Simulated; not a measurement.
Reactions of `C[AsH][SiH3]`.

Program: an electronic-structure code. Geometries: PBE0-D4/def2-TZVP. ΔE: electronic, gas phase. CCSD(T)/CBS adds triple-zeta CCSD(T) − MP2 to the extrapolated MP2 energy (def2 sets, frozen cores). This one scheme is used for every species. def2 core potentials past Kr. For As, Sn outer-core shells are correlated without core-valence functions, which leaves a few kJ/mol of doubt a bond. Scalar relativity is left out up to krypton. One conformer a species, not always the lowest.

Problem. Order these by ΔE at CCSD(T)/CBS, lowest first. (Best estimate.)
A. `C[AsH][SiH3]` + H₂ → `[SiH3][AsH2]` + CH₄
B. `C[AsH][SiH3]` + `B[SiH2]OCC` → `B[SiH2][AsH]C` + `CCO[SiH3]`
C. `C[AsH][SiH3]` + H₂O → `O[AsH][SiH3]` + CH₄
D. `C[AsH][SiH3]` + `[BH2][AlH][CH3]` → `[BH2][Al]([CH3])[CH3]` + `[SiH3][AsH2]`
E. `C[AsH][SiH3]` + `CB(O)S` → `CSB(C)O` + `[SiH3][AsH2]`
F. `C[AsH][SiH3]` + CH₃NH₂ → `CN[AsH]C` + SiH₄
G. `C[AsH][SiH3]` + `C[O][SnH3]` → `CO[AsH][SiH3]` + `[CH3][SnH3]`

Solution. A (-58.9 kJ/mol), D (-33.8 kJ/mol), B (-9.8 kJ/mol), C (+7.7 kJ/mol), E (+19.0 kJ/mol), G (+35.7 kJ/mol), F (+52.9 kJ/mol).

Largest T1 diagnostic: 0.013, for `C[O][SnH3]`.

Wall-clock times of runs on species here (2 to 14 atoms): PBE0-D4/def2-TZVP relaxation (19 runs), 0.15 s to 2.6 min each; PBE0-D4/def2-TZVP vibrational analysis (17 runs), 0.15 s to 13 min each. They ran on 2 to 4 threads of Arm Neoverse V1 or Arm Neoverse V2 (where recorded). Some hosts were shared, and the program was a development build.
